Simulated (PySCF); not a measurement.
Open-shell species derived from `C[SiH]1C=CC=C1`. All by UKS B3LYP (pcH-1 on C H Si) in PySCF, non-relativistic with spin–orbit coupling as a perturbation, on GFN2-xTB geometries; isolated species, one conformer each; SCF stability not tested; anions may not bind their extra electron in the gas phase; the geometry of C[Si]1C=CC=C1 has an imaginary frequency at that level. Couplings are magnitudes for isotopes of over 50 % abundance, averaged over nuclei equivalent by connectivity (but not across a short bond from an atom whose three angles sum to over 350°); populations are Mulliken's. The geometries weren't refined by DFT: couplings that depend on bond lengths, twists or pyramidal angles can differ widely from those at the functional's own minimum, by a factor of two or more for some ions and for spin on atoms past the first row.

```
                                             species                change   ⟨S²⟩      g1      g2      g3           largest spin population on                                                          largest couplings
                                   C[Si@H]1[C]=CC=C1  H removed from sp2 C  0.767  2.0016  2.0021  2.0023     carbon bonded to C and Si (1.02)                   1 × 1H 82 MHz, 1 × 1H 10 MHz, 1 × 1H 7 MHz, 1 × 1H 3 MHz
C[Si@@H]1C=C[CH][CH+]1 (charge +1 and doublet state)      electron removed  0.763  2.0026  2.0029  2.0031  carbon bonded to C, Si and H (0.46)                                 2 × 1H 19 MHz, 1 × 1H 10 MHz, 3 × 1H 3 MHz
                                   C[Si@H]1C=[C]C=C1  H removed from sp2 C  0.760  2.0016  2.0021  2.0022          carbon bonded to 2 C (0.93)   1 × 1H 81 MHz, 1 × 1H 18 MHz, 1 × 1H 10 MHz, 1 × 1H 7 MHz, and 1 smaller
                                  C[Si@@H]1C=C[CH]C1      H added to sp2 C  0.773  2.0022  2.0027  2.0029  carbon bonded to C, Si and H (0.66)  1 × 1H 54 MHz, 1 × 1H 53 MHz, 1 × 1H 40 MHz, 1 × 1H 39 MHz, and 2 smaller
C[Si@@H]1C=C[CH][CH-]1 (charge -1 and doublet state)        electron added  0.754  2.0022  2.0025  2.0031  carbon bonded to C, Si and H (0.30)                                1 × 1H 83 MHz, 2 × 1H 18 MHz, 2 × 1H 11 MHz
                                       C[Si]1C=CC=C1     H removed from Si  0.756  2.0022  2.0028  2.0042         silicon bonded to 3 C (0.69)                                 3 × 1H 24 MHz, 2 × 1H 16 MHz, 2 × 1H 2 MHz
```

(1) Predict the same entries for `C[Si@H]1[CH]CC=C1` [radical] (H added to sp2 C).

(2) How many first-order lines does each doublet give under fast tumbling, over what width, and where is its centre at 9.5 GHz?

Results:

(1) ⟨S²⟩: 0.754; g1: 2.0022; g2: 2.0026; g3: 2.0030; largest spin population on: carbon bonded to C, Si and H (1.00); largest couplings: 1 × 1H 101 MHz, 1 × 1H 93 MHz, 1 × 1H 57 MHz, 1 × 1H 56 MHz, and 1 smaller. Largest spin populations (Mulliken): C3 (+1.00) and C4 (-0.08). C3 is the only atom above +0.15. The positive populations add up to 1.15 and the negative ones to -0.15, together 2S = 1. The angles at C3 add up to 360.0°, so it is planar; its axial dipolar tensor and the negative coupling of its proton fit spin in a p orbital normal to that plane. (Numbering: [CH3:1][Si@H:2]1[CH:3][CH2:4][CH:5]=[CH:6]1 (hydrogens: H7, H8, H9 on C1; H10 on Si2; H11 on C3; H12, H13 on C4; H14 on C5; H15 on C6).)

(2) 
| species | lines | width (mT) | centre (mT) |
| --- | --- | --- | --- |
| C[Si@H]1[CH]CC=C1 | 32 | 11.0 | 338.94 |
| C[Si@H]1[C]=CC=C1 | 16 | 3.7 | 339.04 |
| C[Si@@H]1C=C[CH][CH+]1 (charge +1 and doublet state) | 24 | 2.1 | 338.89 |
| C[Si@H]1C=[C]C=C1 | 64 | 4.5 | 339.05 |
| C[Si@@H]1C=C[CH]C1 | 64 | 8.2 | 338.94 |
| C[Si@@H]1C=C[CH][CH-]1 (charge -1 and doublet state) | 18 | 5.0 | 338.94 |
| C[Si]1C=CC=C1 | 36 | 3.8 | 338.86 |

Splittings under 0.05 mT aren't counted.

Means can hide wide spreads in the frozen geometry: C[Si]1C=CC=C1, 3 × 1H from 12 to 47 MHz (mean 24); C[Si@H]1C=[C]C=C1, 3 × 1H from 0 to 10 MHz (mean 3). The drawing needn't show where the spin sits: the atom drawn as the radical centre holds a spin population of 0.07 in C[Si@@H]1C=C[CH][CH+]1 (charge +1 and doublet state) and 0.12 in C[Si@@H]1C=C[CH][CH-]1 (charge -1 and doublet state).

Time and hardware: 7 timed runs behind this (inputs of 13 to 15 atoms) took 31 s to 1.8 min of wall time each (median 42 s), on one thread of various Arm Neoverse and Intel Xeon processors. The hosts were shared, so the times are rough.
